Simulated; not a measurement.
Values are calculated unless marked as measured or tabulated.
The neptunium ion Np+, 92 electrons, occupied as [Rn] 5f4 6d1 7s1 (the NIST ground configuration). Level of theory: scalar-relativistic Kohn-Sham, LDA (Slater exchange, Perdew-Wang correlation), spin-polarised, spherical densities, point nucleus; open shells are filled with parallel spins first (spin-orbit coupling, left out, can overturn this in heavy ions) (a radial shooting solver on a logarithmic mesh with Libxc functionals).

Unscreened Slater integrals over Kohn-Sham orbitals (eV). They are taken over the spin-up orbitals.

integral,value
"F0(6d,6d)",8.5816
"F2(6d,6d)",4.4954
"F4(6d,6d)",2.9677
"F0(6d,7s)",7.4179
"G2(6d,7s)",2.9366
"F0(6d,5f)",10.599
"F2(6d,5f)",3.5450
"F4(6d,5f)",1.9135
"G1(6d,5f)",2.2951
"G3(6d,5f)",1.6490
"G5(6d,5f)",1.2225
"F0(6d,6p)",10.214
"F2(6d,6p)",4.6300
"G1(6d,6p)",4.8639
"G3(6d,6p)",3.0371
"F0(7s,7s)",6.7726
"F0(7s,5f)",8.4506
"G3(7s,5f)",0.62364
"F0(7s,6p)",8.2274
"G1(7s,6p)",0.86555
"F0(5f,5f)",17.959
"F2(5f,5f)",8.7738
"F4(5f,5f)",5.6678
"F6(5f,5f)",4.1380
"F0(5f,6p)",15.171
"F2(5f,6p)",6.9563
"G2(5f,6p)",4.9708
"G4(5f,6p)",3.6021
"F0(6p,6p)",13.811
"F2(6p,6p)",7.5314

Derived for the open shells (J is the average intra-shell exchange parameter used in DFT+U). 5f: F4/F2 = 0.646, F6/F2 = 0.472, J = (286 F2 + 195 F4 + 250 F6)/6435 = 0.7225 eV. 6d: Racah B = F2/49 - 5 F4/441 = 0.05810 eV, C = 35 F4/441 = 0.2355 eV, C/B = 4.05, F4/F2 = 0.660, J = (F2 + F4)/14 = 0.5331 eV.

Run time: the run behind this needed 0.29 s on one thread (processor not recorded).
